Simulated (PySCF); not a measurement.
PySCF input:

```python
from pyscf import gto, scf, dft

mol = gto.M(
    atom='''
    Li   -0.00000000   -0.00000000   -2.05571537
    C    -0.00000000   -0.00000000   -0.15006635
    N     0.00000000    0.00000000    1.00964918
    ''',
    basis='def2-tzvpd',
    charge=0,
    spin=0,
    verbose=4,
)

mf = dft.RKS(mol, xc='pw6b95').density_fit(auxbasis='def2-universal-jkfit')
mf.grids.level = 3
mf.conv_tol = 1e-9
mf.max_cycle = 100
mf.max_memory = 1500
mf.kernel()
if not mf.converged:
    mf = mf.newton()
    mf.kernel(mf.make_rdm1())
mf.analyze()
```

Problem. What final total energy does it print?

Solution. -100.54730 Eh (PW6B95/def2-TZVPD).
